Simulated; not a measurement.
Results of a calculation; reference values are marked as such.
All-electron atom: Ce+ in [Xe] 4f1 5d2. Level of theory: scalar-relativistic Kohn-Sham, SCAN, spin-polarised, spherical densities, finite nucleus; open shells are filled with parallel spins first (spin-orbit coupling, left out, can overturn this in heavy ions); meta-GGA in the generalised Kohn-Sham scheme; Fermi nuclear charge, rms radius 4.8771 fm (a radial shooting solver on a logarithmic mesh with Libxc functionals).

Normalised radial functions P(r) = r R(r), r in bohr:

r	5s down	4f up
0.00185	0.0564	0.0000
0.002942	0.0800	0.0000
0.004642	0.1079	0.0000
0.007324	0.1351	0.0000
0.01156	0.1470	0.0000
0.01823	0.1172	0.0001
0.02877	0.0158	0.0007
0.04575	-0.1483	0.0035
0.07218	-0.2355	0.0154
0.1139	-0.0390	0.0587
0.1797	0.3130	0.1829
0.2835	0.1451	0.4387
0.4509	-0.4743	0.7781
0.7114	-0.1270	0.9433
1.122	0.8308	0.7869
1.771	0.7960	0.4712
2.794	0.2357	0.2055
4.443	0.0177	0.0588
7.011	0.0002	0.0087
11.06	0.0000	0.0004

5s down: eigenvalue -44.867 eV, 4 radial nodes at r = 0.0302, 0.120, 0.315, 0.754 bohr, <r> = 1.53 bohr, 90 % of the charge inside 2.20 bohr. 4f up: eigenvalue -9.108 eV, 0 radial nodes, <r> = 1.13 bohr, 90 % of the charge inside 1.97 bohr.

Empty levels of this run are not shown, since the potential may be unsettled where no density lies.

The calculation behind this took 0.38 s of wall time on one thread (processor not recorded).
